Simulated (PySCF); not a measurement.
Computed with delta-SCF UKS SCAN, pcX-2 on the ionised atom, pcseg-1 elsewhere, spin-free X2C (PySCF 2.14.0). Geometries: GFN2-xTB; isolated species, one conformer each. Values against the vacuum level.

Question: Rank by computed C 1s binding energy, lowest first.
A. C5 in `[CH:1]#[C:2][SiH2:3][O:4][CH3:5]`
B. C3 in `[CH3:1][n:2]1[cH:3][cH:4][n:5][cH:6]1`
C. C4 in `[CH3:1][c:2]1[n:3][cH:4][cH:5][nH:6]1`
D. C1 in `[CH2:1]=[C:2]([SiH3:3])[CH:4]=[O:5]`

Answer: C (290.44 eV), B (290.81 eV), D (291.07 eV), A (292.43 eV).

From the lowest up, the atoms are bonded to: N (aromatic in the SMILES), C (aromatic in the SMILES) and H (290.44); N (aromatic in the SMILES), C (aromatic in the SMILES) and H (290.81); C (double bond) and 2 H (291.07); O and 3 H (292.43).

Question: Rank by computed N 1s binding energy, lowest first.
A. N5 in `[CH3:1][c:2]1[cH:3][cH:4][nH:5][n:6]1`
B. N3 in `[CH3:1][c:2]1[n:3][cH:4][cH:5][nH:6]1`
C. N2 in `[CH3:1][n:2]1[cH:3][cH:4][n:5][cH:6]1`
D. N5 in `[H]/[N:4]=[C:3](\[CH:2]=[CH2:1])[N:5]=[CH2:6]`

Answer: B (403.93 eV), D (405.22 eV), C (406.52 eV), A (406.78 eV).

From the lowest up, the atoms are bonded to: 2 C (aromatic in the SMILES) (403.93); C (double bond) and C (405.22); 2 C (aromatic in the SMILES) and C (406.52); N (aromatic in the SMILES), C (aromatic in the SMILES) and H (406.78).

Run times: 6 timed runs behind this (inputs of 11 to 12 atoms) needed 29 to 48 s of wall time each (median 44 s), on one thread of Arm Neoverse V1 (where recorded). Some hosts were shared with other jobs, which can slow a run.
